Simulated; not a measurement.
Program: an electronic-structure code.

The input (input.yaml):

```yaml
crystal:
  periodic: [false, false, false]
  atoms:
    - { symbol: C, position_ang: [-1.47296, 1.256605, 0.262793] }
    - { symbol: "N", position_ang: [-0.662261, 0.15204, 0.796599] }
    - { symbol: B, position_ang: [0.418125, -0.499624, 0.156518] }
    - { symbol: C, position_ang: [0.894307, -0.075518, -1.296673] }
    - { symbol: "N", position_ang: [1.07952, -1.545407, 0.830333] }
    - { symbol: H, position_ang: [-1.405622, 2.159232, 0.897916] }
    - { symbol: H, position_ang: [-2.54077, 0.980645, 0.183643] }
    - { symbol: H, position_ang: [-1.111231, 1.516619, -0.741075] }
    - { symbol: H, position_ang: [-0.960615, -0.137393, 1.74648] }
    - { symbol: H, position_ang: [1.218945, 0.972483, -1.326564] }
    - { symbol: H, position_ang: [0.088385, -0.180472, -2.034235] }
    - { symbol: H, position_ang: [1.73491, -0.687175, -1.643046] }
    - { symbol: H, position_ang: [0.83314, -1.881411, 1.775137] }
    - { symbol: H, position_ang: [1.873128, -2.059925, 0.420875] }
basis:
  gaussian: { orbitals: STO-3G }
hamiltonian:
  xc: pbe0
  dispersion: d4
neb:
  order_check: false
  images: 8
  f_tol: 0.05
  max_iterations: 8
  climbing: false
  final_atoms:
    - { symbol: C, position_ang: [-1.56076496, 0.84709737, 1.08075488] }
    - { symbol: "N", position_ang: [-0.64498008, 0.67298815, -0.05792603] }
    - { symbol: B, position_ang: [0.405563, -0.26227457, -0.21250367] }
    - { symbol: C, position_ang: [1.24624656, -0.23590527, -1.56069249] }
    - { symbol: "N", position_ang: [0.71589839, -1.20384334, 0.78488112] }
    - { symbol: H, position_ang: [-2.61665957, 0.71505863, 0.78078064] }
    - { symbol: H, position_ang: [-1.4641148, 1.84983151, 1.5367264] }
    - { symbol: H, position_ang: [-1.33609749, 0.10192071, 1.85631075] }
    - { symbol: H, position_ang: [-0.82981812, 1.34737436, -0.82126894] }
    - { symbol: H, position_ang: [1.68102297, 0.75456783, -1.7449394] }
    - { symbol: H, position_ang: [0.61689955, -0.47158071, -2.42847318] }
    - { symbol: H, position_ang: [2.06969548, -0.95830632, -1.54960551] }
    - { symbol: H, position_ang: [0.22543464, -1.29768692, 1.68763779] }
    - { symbol: H, position_ang: [7.47867544, 4.11145759, 6.67701863] }
  initial_path: idpp
```

Launched with:

```bash
$ dft run input.yaml --threads 1 --pin off --max-ram 2048MiB --backend cpu --events-out ev --progress --plain --runs-dir out
```

Question: What happens when this is run, and what is wrong with the input?

Answer: One atom of the last end point was typed 6 Å (or 6 cell lengths) along each axis away from where it belongs. The program accepted the input, but its numbers aren't properties of this system. The calculation hadn't finished when its time ran out.

```
NEB end point (image 0): max|allowed force component| = 9.254e-3 eV/Å (the criterion of neb.relax_end_points is 1.000e-2)
WARN: NEB end point (image 9): max|allowed force component| = 2.102e0 eV/Å (the criterion of neb.relax_end_points is 1.000e-2). That is over neb.f_tol: it is no minimum, so the barrier can be far off. Relax it first
NEB iter   1: max|band force component| = 3.059e0 eV/Å  barrier→ = 10.5340 eV  barrier← = 0.7092 eV  Δτ_max = 0.2000 Å  (732 SCF iters)
NEB iter   2: max|band force component| = 3.053e0 eV/Å  barrier→ = 10.2072 eV  barrier← = 0.3823 eV  Δτ_max = 0.2000 Å  (293 SCF iters)
NEB iter   3: max|band force component| = 3.841e0 eV/Å  barrier→ = 10.0975 eV  barrier← = 0.2726 eV  Δτ_max = 0.2000 Å  (255 SCF iters)
NEB iter   4: max|band force component| = 3.454e0 eV/Å  barrier→ = 10.0591 eV  barrier← = 0.2342 eV  Δτ_max = 0.2000 Å  (249 SCF iters)
Error: SIGTERM received: run cancelled behind 391 evaluations of the mean field
```

Timing: the PBE0-D4/STO-3G path search behind this (14 atoms in its input) was stopped at its time limit after 91 s of wall time on one thread of AMD EPYC 7R43 (Zen 3), with a peak memory of 0.12 GiB. The host was shared with other jobs. The program was a development build.
